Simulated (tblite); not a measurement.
Compound: C6H14P2.
Cartesian coordinates in Å at the GFN2-xTB level; atoms count from 1:
```xyz
22
C6H14P2 angstrom
C      3.6155    0.1103   -0.5033
C      2.5250    0.6669   -1.0002
C      1.2734    0.8947   -0.2301
P     -0.0742   -0.2509   -0.8646
C      0.5920   -1.8233   -0.1461
P     -1.5365    0.1928    0.7195
C     -2.2363    1.7383   -0.0299
C     -2.8563   -0.9751    0.1394
H      4.4964   -0.0514   -1.1008
H      3.6751   -0.1966    0.5285
H      2.4914    0.9654   -2.0403
H      1.4243    0.7189    0.8379
H      0.9202    1.9187   -0.3810
H     -0.0592   -2.6512   -0.4199
H      0.6641   -1.7594    0.9389
H      1.5799   -2.0013   -0.5690
H     -1.5587    2.5704    0.1507
H     -2.3906    1.6207   -1.1015
H     -3.1867    1.9576    0.4542
H     -2.5723   -1.9967    0.3835
H     -3.0158   -0.8889   -0.9343
H     -3.7813   -0.7405    0.6641
```

Method: GFN2-xTB as coded in tblite; computed harmonic values from a numerical Hessian at the method's own geometry, unscaled. This tight-binding method is rough: wavenumbers can miss measured ones by several per cent, in bad cases by 10 to 20. One conformer, not necessarily the lowest.

Harmonic wavenumbers (cm⁻¹): 38.8, 49.8, 77.0, 110.4, 131.8, 149.8, 166.6, 179.1, 199.4, 230.7, 244.5, 270.3, 300.9, 411.9, 489.6, 588.2, 702.2, 716.6, 733.9, 751.3, 804.9, 822.3, 853.1, 874.6, 887.8, 900.3, 903.2, 938.4, 956.6, 1016.9, 1058.2, 1167.7, 1183.1, 1289.4, 1312.6, 1316.9, 1317.9, 1406.8, 1429.9, 1439.1, 1443.2, 1449.6, 1450.9, 1456.3, 1463.5, 1706.8, 2940.5, 2945.1, 2987.1, 2989.8, 2993.0, 3000.1, 3001.3, 3005.7, 3013.4, 3016.1, 3018.4, 3052.8, 3096.3, 3124.5.

A = 2737, B = 787.1, C = 678.7 MHz; mass 148.057 u (most abundant isotopes); point group C1, symmetry number 1.

Q: Zero-point energy?

A: ½Σν̃ = 39788 cm⁻¹ = 113.76 kcal/mol.

Q: Give the ideal-gas entropy at 500 K and 1 bar in the rigid-rotor, harmonic-oscillator model (classical rotation).

A: Translation 43.48, rotation 31.32, vibration 66.37: S = 141.2 cal/(mol K).

Q: And Cp and H(500 K) − H(0)?

A: Cp = 66.10 cal/(mol K), of which vibrations give 58.15 (their classical limit is 60 R = 119.2); H(500 K) − H(0) = 20.09 kcal/mol without the zero-point energy, 16.11 from vibrations.

Q: How do the functions run with temperature in this model?

A: 
| T (K) | S (cal/(mol K)) | Cp (cal/(mol K)) | H − H(0) (kcal/mol) | G − H(0) (kcal/mol) | ln q(vib) |
| --- | --- | --- | --- | --- | --- |
| 150 | 86.6 | 30.4 | 2.98 | -10.02 | 4.79 |
| 250 | 104.6 | 41.0 | 6.54 | -19.61 | 8.61 |
| 298.15 | 112.3 | 46.3 | 8.64 | -24.84 | 10.35 |
| 400 | 127.4 | 57.0 | 13.92 | -37.06 | 13.87 |
| 600 | 153.9 | 73.6 | 27.09 | -65.26 | 20.36 |
| 900 | 187.1 | 90.1 | 51.83 | -116.58 | 29.19 |

q(vib) and H(0) count from the zero-point level.

Q: Which modes carry the vibrational entropy at 500 K?

A: 38.8 cm⁻¹: 6.34; 49.8 cm⁻¹: 5.85; 77.0 cm⁻¹: 4.99; 110.4 cm⁻¹: 4.27; 131.8 cm⁻¹: 3.93; 149.8 cm⁻¹: 3.67 cal/(mol K); the other 54 give 37.31 together.

Q: What must be added to the electronic energy to get the Gibbs energy at 500 K and 1 bar?

A: ZPE + [H(500 K) − H(0)] − T·S = 113.76 + 20.09 − 70.58 = 63.27 kcal/mol.

Q: Blend soft modes into free rotors: weight 1/[1 + (100 cm⁻¹/ν̃)⁴] for the oscillator and the rest for a rotor with moment μB/(μ + B), μ = h/(8π²ν), B = 10⁻⁴⁴ kg m². What vibrational entropy results?

A: 60.80 cal/(mol K) in place of 66.37, which changes −T·S at 500 K by +2.78 kcal/mol.

Hindered rotation and anharmonicity are outside this model. Other conformers, if any are populated, would add a mixing term that is left out. The structure is chiral; the term R ln 2 for an equal mix with its mirror image is left out.

Time: 1.1 s. Hardware: Arm Neoverse V1, one thread, no GPU, shared host with 32 logical CPUs at a one-minute load of 28. The figure is for the frequency step alone.
